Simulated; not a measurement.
A set of 12 reactions (redistribution), with CCSD(T)/CBS values in kJ/mol:

| reaction | ΔE |
| --- | --- |
| `BB(C)[SiH2]F` + `CO[SiH](C)F` → `B[SiH](F)OC` + `CB(C)[SiH2]F` | 38.1 |
| `[F][GeH2][AlH2]` + `C[S][GeH2][OH]` → `C[S][AlH2]` + `[OH][GeH2][GeH2][F]` | -61.8 |
| `O[SiH]([SiH3])Cl` + `O[SiH2][TeH]` → `O[SiH2][SiH](O)Cl` + `[SiH3][TeH]` | 14.7 |
| `C[Se][SiH2]O` + `[BH2][Zn][SiH3]` → `O[SiH2][Zn][SiH3]` + `B[Se]C` | -66.5 |
| `BB(O)S` + `BC(C)(C)O` → `BC(B)(C)O` + `CB(O)S` | -50.8 |
| `[GaH2][CH2][GeH3]` + `FC(I)O[SiH3]` → `[SiH3][O][GeH3]` + `FC(I)[CH2][GaH2]` | -74.1 |
| `[CH3][Ge][F]` + `BrC1B[SiH2]1` → `[F][Ge][Br]` + `CC1B[SiH2]1` | -161.1 |
| `N[SiH](S)CCl` + `FC[SiH3]` → `N[SiH2]S` + `FC([SiH3])CCl` | 33.9 |
| `[CH3][GeH2][CH]=O` + `C#CO[SiH2]F` → `C#C[O][GeH2][CH3]` + `O=C[SiH2]F` | 55.6 |
| `[CH3][In]([OH])[Br]` + `[NH2][Al]([SH])[SH]` → `[CH3][In]([NH2])[OH]` + `[SH][Al]([SH])[Br]` | 62.2 |
| `FC[SiH2][SiH3]` + `B[SiH2]B` → `B[SiH2]CF` + `B[SiH2][SiH3]` | -0.3 |
| `BN([SiH3])[SiH2]F` + `CNP` → `[SiH3]NP` + `BN(C)[SiH2]F` | -18.0 |

Computed with an electronic-structure code on PBE0-D4/def2-TZVP structures; ΔE is electronic, products minus reactants. CCSD(T)/CBS adds triple-zeta CCSD(T) − MP2 to the extrapolated MP2 energy (def2 sets, frozen cores). This one scheme is used for every species. Functionals use def2-TZVPP. Elements past krypton have def2 core potentials. For Br, Ga, Ge, I, In, Se, Te outer-core shells are correlated without core-valence functions, which leaves a few kJ/mol of doubt a bond. Scalar relativity is left out up to krypton. Each species was taken in one conformer, which may not be the lowest. Close contacts that the SMILES don't draw, and that count in the energies: O···B 1.66 Å in `BC(C)(C)O`; Ga···I 3.02 Å in `FC(I)[CH2][GaH2]`.

(1) Give the mean, mean absolute and largest difference (level minus CCSD(T)/CBS, kJ/mol) for: PBE-D4, r2SCAN-D4, ωB97X-V, ωB97M-V, B2PLYP, r2SCAN, MP2/def2-TZVPP, SCS-MP2/def2-TZVPP, CCSD/def2-TZVPP, HF/def2-QZVPP, SCS-MP2/def2-QZVPP, HF/CBS(def2), MP2/CBS(def2), CCSD/CBS(def2). (Best estimate.)

The largest T1 diagnostic in the set is 0.015, for `B[SiH2]B` (customary mark 0.02).

CCSD(T)/CBS is a level of theory with its own doubt, and the functionals carry their triple-zeta basis error, so these figures describe this set and don't rank the functionals.

Results:

(1) Computed: 
```csv
level,mean,mean absolute,largest
PBE-D4,-0.7,5.1,-15.3
r2SCAN-D4,0.2,4.6,13.4
ωB97X-V,0.4,2.6,7.2
ωB97M-V,0.2,3.2,-6.4
B2PLYP,0.0,2.7,6.9
r2SCAN,0.1,4.7,13.4
MP2/def2-TZVPP,-0.4,1.3,-3.6
SCS-MP2/def2-TZVPP,0.2,2.2,5.6
CCSD/def2-TZVPP,1.1,2.1,5.3
HF/def2-QZVPP,1.7,7.1,21.4
SCS-MP2/def2-QZVPP,-0.2,1.9,4.8
HF/CBS(def2),1.7,7.1,21.4
MP2/CBS(def2),-1.0,2.2,-7.5
CCSD/CBS(def2),0.5,1.2,3.2
```

Wall times of runs on species here (3 to 14 atoms): PBE-D4/def2-TZVPP single point (48 runs), 0.85 to 14 s each on 2 to 4 threads; r2SCAN-D4/def2-TZVPP single point (48 runs), 1.6 to 18 s each on 2 to 4 threads; B97M-V/def2-TZVPP single point (35 runs), 2.7 to 24 s each on 2 to 4 threads; CCSD(T)/def2-QZVPP single point (2 runs), 9.5 to 18 s each on one NVIDIA H100 GPU, with 2 threads; PBE0-D4/def2-TZVP relaxation (48 runs), 8.5 s to 5.6 min each on 2 to 4 threads, plus one NVIDIA H100 GPU for 2 of the runs; PBE0-D4/def2-TZVP vibrational analysis (35 runs), 14 s to 5.2 min each on 2 to 4 threads, plus one NVIDIA H100 GPU for 2 of the runs. They ran on various AMD EPYC, Arm Neoverse and Intel Xeon processors (where recorded). Some hosts and some GPUs were shared, so the times are rough. The program was a development build.
